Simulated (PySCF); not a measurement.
Input of an EPR job (settings, then geometry in Å):

```
{"job": {"kind": "epr", "basis": "pcH-1"}, "charge": 0, "multiplicity": 2}
C      2.420280     0.647916     0.147645
C      1.133636     0.629195     0.273916
Cl     0.191972     2.049835     0.651517
C      0.250331    -0.582461     0.121484
O      0.668830    -1.674486    -0.135388
Si    -1.649517    -0.259880     0.372202
H      3.148621    -0.097896    -0.074568
H     -2.077339     0.677138    -0.659683
H     -2.236306    -1.582693     0.166047
H     -1.841625     0.197986     1.743064
```

Computed, not measured: UKS B3LYP, pcH-1 on C Cl H O Si, non-relativistic, mean-field spin-orbit, GIAO in PySCF 2.14.0. Isolated species at its GFN2-xTB geometry (one conformer only). The geometry wasn't refined by DFT: couplings that depend on bond lengths, twists or pyramidal angles can differ widely from those at the functional's own minimum.

Output of the driver script. The program numbers atoms from 0.

```
UKS, coarse grid
  cycle   1  E = -941.39921157  |g| = 5.89e-01
  cycle   2  E = -940.37721402  |g| = 1.59e+00
  cycle   3  E = -941.48686266  |g| = 2.64e-01
  cycle   4  E = -941.51710331  |g| = 1.49e-01
  cycle   5  E = -941.52894153  |g| = 5.05e-02
  cycle   6  E = -941.53035511  |g| = 1.61e-02
  cycle   7  E = -941.53055603  |g| = 6.15e-03
  cycle   8  E = -941.53061191  |g| = 3.43e-03
  cycle   9  E = -941.53063425  |g| = 1.56e-03
  cycle  10  E = -941.53064025  |g| = 8.85e-04
UKS, final grid
  cycle   1  E = -941.53065007  |g| = 9.03e-04
  cycle   2  E = -941.53065043  |g| = 1.15e-03
  cycle   3  E = -941.53065122  |g| = 2.97e-04
  cycle   4  E = -941.53065140  |g| = 3.25e-04
  cycle   5  E = -941.53065160  |g| = 1.27e-04
  cycle   6  E = -941.53065161  |g| = 1.90e-05
  cycle   7  E = -941.53065161  |g| = 1.26e-05
E = -941.53065161 Eh   <S^2> = 0.7632 (exact 0.7500)
g shifts (ppm)      1          2          3
  rmc          -159       -159       -159
  gc             19        -31          4
  oz_so       -3128        -66       1501
  total       -3267       -256       1347
hyperfine (MHz)  atom isotope    a_iso     a_fc   dipolar eigenvalues
    0   13C     327.97     328.09    -82.02    -56.18    138.20
    1   13C     -42.04     -41.89    -21.79     -3.61     25.39
    2  35Cl      17.42      16.94    -16.62    -10.48     27.10
    3   13C      28.76      28.80     -8.34     -5.40     13.74
    4   17O      -0.73      -0.77     -6.16     -2.69      8.85
    5  29Si     -27.91     -27.96     -8.06      3.88      4.18
    6    1H      26.59      26.56    -31.58     -8.95     40.53
    7    1H      -0.59      -0.59     -1.06     -0.56      1.62
    8    1H       8.97       8.97     -0.99     -0.41      1.40
    9    1H      -0.60      -0.60     -1.06     -0.56      1.62
```

|g| in the SCF lines is the orbital gradient. In the g block, columns 1 to 3 are the principal axes in rising order; rmc is the relativistic mass correction, gc the gauge correction and oz_so the orbital-Zeeman/spin–orbit term. a_fc is the Fermi-contact part of a_iso, the rest being spin–orbit.

(1) What does the output say about convergence, stability and spin contamination?

(2) What are the principal g values and g_iso?

(3) Which couplings shape the isotropic spectrum at natural abundance (0.05 mT or more)? Keep the log's numbering.

Results:

(1) The SCF converged after 17 cycles in all, 10 of them on the coarse grid; no stability test was run. ⟨S²⟩ = 0.7632 against the exact 0.7500, so spin contamination is small.

(2) Adding the total shifts to 2.002319 gives 1.99905, 2.00206, 2.00367; their mean shift is -725 ppm, so g_iso = 2.00159.

(3) atom 6 (1H, I = 1/2): 26.6 MHz = 0.95 mT in magnitude, a 1:1 doublet; atom 2 (35Cl, I = 3/2): 17.4 MHz = 0.62 mT in magnitude, a 1:1:1:1 quartet; atoms 7, 8, 9 (1H, I = 1/2): mean 2.6 MHz = 0.09 mT in magnitude, a 1:3:3:1 quartet. Together 32 lines to first order. Class means assume fast exchange of nuclei equivalent by connectivity; if that motion is slow, each nucleus keeps its own coupling. The three 1H nuclei of mean +2.6 MHz run from -0.6 to 9.0 MHz in the frozen geometry. Main isotope only: 35Cl (natural samples also hold 24 % 37Cl, magnetic too, which adds its own pattern).

The species is `[H]/[C]=C(/Cl)C(=O)[SiH3]` [radical]. The run used 210 basis functions and 13 iterations of the response equations.

The values belong to the conformer `[H]/[C:1]=[C:2](/[Cl:3])[C:4](=[O:5])[SiH3:6]`: C1–C2–C4–O5 0°.
Labels such as C1 count atoms from 1, the log's own numbers from 0.

The PySCF run behind this (10 atoms in its input) took 69 s of wall time on one thread of Arm Neoverse N1, with a peak memory of 0.71 GiB. The host was shared with other jobs, which can slow a run.
